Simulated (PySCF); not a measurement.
Someone meant to run PBE0/def2-SVP run with PySCF on OTe (SMILES O=[Te]), triplet, geometry from GFN2-xTB (core potentials on Te).

The PySCF input:
```python
from pyscf import gto, scf, dft

mol = gto.Mole()
mol.atom = '''
    O    -0.00000000   -0.00000000   -1.56412835
    Te    0.00000000    0.00000000    0.24063513
'''
mol.basis = 'def2-svp'
mol.ecp = {'Te': 'def2-svp'}
mol.spin = 2
mol.verbose = 4
mol.build()

mf = dft.UKS(mol)
mf = mf.define_xc_('0.25*HF + 0.75*PBE, PBE', xctype='GGA')
mf.kernel()
```

The log (banner, timings and long lists left out):

```
PySCF version 2.14.0

[INPUT] verbose = 4
[INPUT] num. atoms = 2
[INPUT] num. electrons = 32
[INPUT] charge = 0
[INPUT] spin (= nelec alpha-beta = 2S) = 2
[INPUT] symmetry False subgroup None
[INPUT] Mole.unit = angstrom
[INPUT] Symbol           X                Y                Z      unit          X                Y                Z       unit  Magmom
[INPUT]  1 O      0.000000000000   0.000000000000  -1.564128350000 AA    0.000000000000   0.000000000000  -2.955774205168 Bohr   0.0
[INPUT]  2 Te     0.000000000000   0.000000000000   0.240635130000 AA    0.000000000000   0.000000000000   0.454734491649 Bohr   0.0

nuclear repulsion = 56.2965871276606
number of shells = 16
number of NR pGTOs = 85
number of NR cGTOs = 40
basis = def2-svp
ecp = {'Te': 'def2-svp'}

******** <class 'pyscf.dft.uks.UKS'> ********
method = UKS
initial guess = minao
damping factor = 0
level_shift factor = 0
DIIS = <class 'pyscf.scf.diis.CDIIS'>
diis_start_cycle = 1
diis_space = 8
diis_damp = 0
SCF conv_tol = 1e-09
SCF conv_tol_grad = None
SCF max_cycles = 50
direct_scf = True
direct_scf_tol = 1e-13
number electrons alpha = 17  beta = 15
XC library pyscf.dft.libxc version 7.1.2
    S. Lehtola, C. Steigemann, M. J. T. Oliveira, and M. A. L. Marques,  SoftwareX 7, 1–5 (2018)
XC functionals = LDA,VWN
    P. A. M. Dirac,  Math. Proc. Cambridge Philos. Soc. 26, 376 (1930)
    F. Bloch,  Z. Phys. 57, 545 (1929)
    S. H. Vosko, L. Wilk, and M. Nusair,  Can. J. Phys. 58, 1200 (1980)
radial grids:
    Treutler-Ahlrichs [JCP 102, 346 (1995); DOI:10.1063/1.469408] (M4) radial grids

becke partition: Becke, JCP 88, 2547 (1988); DOI:10.1063/1.454033
pruning grids: <function nwchem_prune>
grids dens level: 3
symmetrized grids: False
atomic radii adjust function: <function treutler_atomic_radii_adjust>
small_rho_cutoff = 0
Set gradient conv threshold to 3.16228e-05
tot grids = 36040
init E= -309.404204636359

cycle= 1 E= -333.498352530186  delta_E= -24.1  |g|= 2.45  |ddm|= 5.58
cycle= 2 E= -330.048844671301  delta_E= 3.45  |g|= 3.69  |ddm|= 6.36
cycle= 3 E= -336.000524656879  delta_E= -5.95  |g|= 0.44  |ddm|= 4.08
cycle= 4 E= -335.994833464555  delta_E= 0.00569  |g|= 0.502  |ddm|= 1.05
cycle= 5 E= -336.055343830191  delta_E= -0.0605  |g|= 0.296  |ddm|= 0.543
cycle= 6 E= -336.100714199778  delta_E= -0.0454  |g|= 0.0248  |ddm|= 0.266
cycle= 7 E= -336.10098516203  delta_E= -0.000271  |g|= 0.00492  |ddm|= 0.0177
cycle= 8 E= -336.100998381621  delta_E= -1.32e-05  |g|= 0.000573  |ddm|= 0.00458
cycle= 9 E= -336.100998449589  delta_E= -6.8e-08  |g|= 0.000412  |ddm|= 0.000713
cycle= 10 E= -336.100998543178  delta_E= -9.36e-08  |g|= 1.44e-05  |ddm|= 0.000357
cycle= 11 E= -336.100998543264  delta_E= -8.6e-11  |g|= 1.07e-05  |ddm|= 2.31e-05
Extra cycle  E= -336.100998541635  delta_E= 1.63e-09  |g|= 5.96e-05  |ddm|= 5.15e-05
converged SCF energy = -336.100998541635  <S^2> = 2.001345  2S+1 = 3.0008965
```

### Question
Diagnose this run.

### Answer
The hybrid was given through define_xc_ with an HF term. The run ends without an error, but the exact-exchange term is dropped: -336.10100 Eh against -343.04134 Eh for the correct input. Mend: mf.xc = 'pbe0'.
```diff
 mf = dft.UKS(mol)
-mf = mf.define_xc_('0.25*HF + 0.75*PBE, PBE', xctype='GGA')
+mf.xc = 'pbe0'
 mf.kernel()
```
